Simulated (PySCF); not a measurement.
Match the calculated data to a structure.

All candidates are C4H5F3O2Si.

- 1H NMR: chemical shifts (computed TMS as zero) by class: 9.93 (1 H), 6.29 (1 H), 5.40 (3 H) ppm [GIAO PBE0/pcSseg-1]
- Rotational structure: rotational constants A, B, C: 1.393, 0.810, 0.569 GHz [GFN2-xTB]
- 13C NMR: chemical shifts (computed TMS as zero) by class: 190.5 (1 C), 158.1 (1 C), 132.7 (1 C), 115.5 (1 C) ppm [GIAO PBE0/pcSseg-1]
- Dipole: 3.49 D [PBE0/pcSseg-1]
- NMR, other nuclei: isotropic shieldings of nuclei other than C and H, by class: -351 (1 O), 247 (1 O), 245 (3 F), 387 (1 Si) ppm [GIAO PBE0/pcSseg-1]

Electronic properties: PySCF, gas phase, density fitting. Levels stand in brackets. Isolated species at its GFN2-xTB geometry (one conformer only). GFN2-xTB frequencies show an imaginary mode (62i cm⁻¹), so this geometry is no minimum at that level. Each NMR value is the plain mean over a class of atoms that symmetry, rotation or inversion makes alike.

Problem. Which candidate is it?
A. `O=C/C(=C/C(F)(F)F)[SiH2]O`
B. `O=CO/C([SiH3])=C\C(F)(F)F`
C. `O=C/C([SiH3])=C/OC(F)(F)F`
D. `O=C/C(=C/C(F)(F)F)O[SiH3]`
E. `O=CO[SiH2]CC(F)=C(F)F`

Solution. D. It is `O=C/C(=C/C(F)(F)F)O[SiH3]`. Numbering: `[O:1]=[CH:2]/[C:3](=[CH:4]/[C:5]([F:6])([F:7])[F:8])[O:9][SiH3:10]`. Its formula, C4H5F3O2Si, gives 2 degrees of unsaturation: 0 rings and 2 π bonds in the structure found. 4 carbons fall into 4 classes; from least to most shielded: aldehyde carbon [C2] (190.5 ppm), vinylic carbon bearing oxygen [C3] (158.1 ppm), CF3 carbon [C5] (132.7 ppm), alkene CH carbon [C4] (115.5 ppm). Hydrogen classes from least to most shielded: 1 H on an aldehyde carbon, C2 (9.93 ppm), 1 H on an alkene CH carbon, C4 (6.29 ppm), 3 H on an oxygen-bound silicon, Si10 (5.40 ppm). The other shieldings belong to: -351 ppm, aldehyde oxygen [O1]; 247 ppm, silyl ether oxygen [O9]; 245 ppm, fluorine of a CF3 group [F6/F7/F8]; 387 ppm, oxygen-bound silicon [Si10]. The optimised geometry has point group C1 and is an asymmetric top.

The others, at the same levels:
- `O=C/C([SiH3])=C/OC(F)(F)F` fails: its computed 13C shifts are 196.1 (1 C), 170.9 (1 C), 130.6 (1 C), 130.2 (1 C) ppm, 1H shifts are 9.82 (1 H), 7.73 (1 H), 4.26 (3 H) ppm and rotational constant A is 2.317 GHz (against 1.393 GHz).
- `O=C/C(=C/C(F)(F)F)[SiH2]O` fails: its computed 13C shifts are 199.7 (1 C), 168.2 (1 C), 142.2 (1 C), 133.4 (1 C) ppm, 1H shifts are 10.35 (1 H), 6.76 (1 H), 5.30 (2 H), 2.27 (1 H) ppm and smallest rotational constant is 0.632 GHz (against 0.569 GHz).
- `O=CO[SiH2]CC(F)=C(F)F` fails: its computed 13C shifts are 166.4 (1 C), 165.3 (1 C), 135.2 (1 C), 15.9 (1 C) ppm, 1H shifts are 8.06 (1 H), 5.23 (2 H), 2.28 (2 H) ppm and rotational constant A is 2.909 GHz (against 1.393 GHz).
- `O=CO/C([SiH3])=C\C(F)(F)F` fails: its computed 13C shifts are 166.3 (1 C), 165.3 (1 C), 131.1 (1 C), 126.2 (1 C) ppm, 1H shifts are 8.17 (1 H), 6.02 (1 H), 4.61 (3 H) ppm and rotational constant A is 2.209 GHz (against 1.393 GHz).

Each candidate is one conformer, not necessarily the lowest. The conformers computed, where there is a choice (atom-mapped SMILES and torsion angles):
- `[O:1]=[CH:2]/[C:3](=[CH:4]/[C:5]([F:6])([F:7])[F:8])[O:9][SiH3:10]`: O1–C2–C3–C4 -1°, C3–C4–C5–F6 62°, C2–C3–O9–Si10 -40°
- `[O:1]=[CH:2]/[C:3]([SiH3:4])=[CH:5]/[O:6][C:7]([F:8])([F:9])[F:10]`: O1–C2–C3–Si4 0°, C3–C5–O6–C7 180°, C5–O6–C7–F8 180°
- `[O:1]=[CH:2]/[C:3](=[CH:4]/[C:5]([F:6])([F:7])[F:8])[SiH2:9][OH:10]`: O1–C2–C3–C4 47°, C3–C4–C5–F6 43°, C2–C3–Si9–O10 -130°, H–O10–Si9–C3 -62°
- `[O:1]=[CH:2][O:3][SiH2:4][CH2:5][C:6]([F:7])=[C:8]([F:9])[F:10]`: O1–C2–O3–Si4 0°, C2–O3–Si4–C5 179°, O3–Si4–C5–C6 -179°, Si4–C5–C6–F7 -63°
- `[O:1]=[CH:2][O:3]/[C:4]([SiH3:5])=[CH:6]\[C:7]([F:8])([F:9])[F:10]`: O1–C2–O3–C4 0°, C2–O3–C4–Si5 0°, C4–C6–C7–F8 -60°

Run times: 5 timed runs behind this (PBE0/pcSseg-1 NMR shielding; inputs of 15 atoms) needed 63 s to 2.4 min of wall time each (median 77 s), on one thread of various Arm Neoverse and Intel Xeon processors. The hosts were shared with other jobs.
